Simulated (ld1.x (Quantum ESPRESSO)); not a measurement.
**Building the PAW potential for Eu (PBE, scalar-relativistic).**

Eu (Z = 63), PAW, made with ld1.x (Quantum ESPRESSO) 7.5 (PBE, scalar-relativistic). Core [Kr] 4d10, reference 4f7 5s2 5p6 5d0 6s2 6p0. Waves: 5s (bound): rcut 1.80, rcutus 2.45 bohr; 6s (bound): rcut 1.80, rcutus 2.45 bohr; 5p (bound): rcut 2.55, rcutus 3.30 bohr; 6p (bound, empty): rcut 2.55, rcutus 3.30 bohr; 5d (bound, empty): rcut 2.30, rcutus 2.75 bohr; 5d channel at 0.8 Ry: rcut 2.30, rcutus 2.75 bohr; 4f (bound): rcut 0.80, rcutus 0.85 bohr; 4f channel at 1.95 Ry: rcut 0.80, rcutus 0.85 bohr. Local part: all-electron potential smoothed inside 1.50 bohr (lloc = -2). Core correction: a·sin(br)/r model core, default radius (ld1.x builds one for every PAW set, though the input has nlcc=.false.). Augmentation charge: BESSEL, radius 0.90 bohr.

All-electron outer shells of the reference configuration (PBE, scalar-relativistic, ld1.x):

| shell | level (eV) | outermost node (bohr) | outermost maximum (bohr) |
| --- | --- | --- | --- |
| 4p | -258.32 | 0.30 | 0.55 |
| 4d | -134.83 | 0.27 | 0.57 |
| 5s | -44.66 | 0.67 | 1.23 |
| 5p | -23.77 | 0.72 | 1.41 |
| 6s | -3.62 | 1.67 | 3.60 |
| 4f | -2.72 | – | 0.60 |
| 5d | -1.56 | 0.82 | 2.16 |
| 6p | -1.20 | 2.02 | 4.93 |

What the tests gave:

* Configuration tests: test run stopped at test 4 of 7 (negative rho), 1 before it not solved; not counted: 4f6 5s2 5p6 5d0 6s0 6p0 (solver errors, printed error -1890 eV)
* Lowest eigenvalue of the overlap operator: -0.53 (p channel); it is negative, so in a basis up to 400 Ry S is not positive definite and the file is unfit for use

The ghost test of this file was not conclusive. Its overlap operator is not positive definite in a basis up to 400 Ry (lowest eigenvalue p -0.53), so the file is unfit for use: the generalised eigenproblem breaks down once the basis is large enough, and its test numbers describe a broken file.

Generation and tests took about 3.3 s on one core of a shared server CPU.
